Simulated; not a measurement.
`Cl[SiH2][SnH3]` + `OC(F)(F)F` → `FC(F)(F)[O][SnH3]` + `[SiH3]Cl` at 400 K and 1 bar (cleavage of the Sn–Si bond).

Computed with an electronic-structure code on PBE0-D4/def2-TZVP structures; ΔE is electronic, products minus reactants. CBS: MP2 limit from def2 TZ/QZ plus the TZ coupled-cluster correction, frozen cores. This one scheme is used for every species. def2 core potentials past Kr. For Sn outer-core shells are correlated without core-valence functions, which leaves a few kJ/mol of doubt a bond. One conformer a species, not always the lowest.

| species | CCSD(T)/CBS energy (Eh) | H − E (kJ/mol) | S (J/(mol·K)) |
| --- | --- | --- | --- |
| `Cl[SiH2][SnH3]` | -965.91563 | 132.5 | 381.7 |
| `OC(F)(F)F` | -413.21409 | 98.5 | 312.1 |
| `FC(F)(F)[O][SnH3]` | -628.44046 | 137.2 | 412.7 |
| `[SiH3]Cl` | -750.69636 | 85.8 | 267.3 |

H − E and S are ideal-gas, rigid-rotor, harmonic terms from PBE0-D4/def2-TZVP, for one conformer and one mirror image of each species. 1 Eh = 2625.50 kJ/mol, R = 8.31446 J/(mol·K).

**Question.** By hand: ΔE, ΔH, ΔS and ΔG.

**Answer.** ΔE = (-628.44046) + (-750.69636) − (-965.91563) − (-413.21409) = -0.00710 Eh = -18.6 kJ/mol. Δ(H − E) = 137.2 + 85.8 − 132.5 − 98.5 = -8.0, so ΔH = -26.6 kJ/mol. ΔS = 412.7 + 267.3 − 381.7 − 312.1 = -13.8 J/(mol·K). ΔG = -26.6 − 400 × (-13.8)/1000 = -21.1 kJ/mol.

**Question.** By hand: the equilibrium constant, and the temperature at which ΔG would vanish if ΔH and ΔS stayed fixed.

**Answer.** log₁₀ K = −ΔG/(RT ln 10) = 2.8. ΔG = 0 at ΔH/ΔS = 1928 K, though so small a ΔS makes that figure unsure.

The number of gas molecules stays the same, so ΔS is small and ΔH decides. A doubt of 5 kJ/mol in ΔE shifts log₁₀ K by 0.7 here. Other conformers and mirror images would add mixing entropy, several J/(mol·K) or more a flexible species. Modes under 60 cm⁻¹, often nearly free rotors, make the harmonic entropy too high. These are equilibria of isolated gas molecules and say nothing of rates. Largest T1 diagnostic: 0.013 (customary marks: 0.02 for closed shells, 0.045 for open ones).

Wall times of runs on species here (5 to 9 atoms): PBE0-D4/def2-TZVP relaxation (4 runs), 5.5 to 47 s each; PBE0-D4/def2-TZVP vibrational analysis (4 runs), 13 s to 2.8 min each. They ran on 2 to 4 threads of Arm Neoverse V1 (where recorded). Some hosts were shared, so the times are rough. The program was a development build.
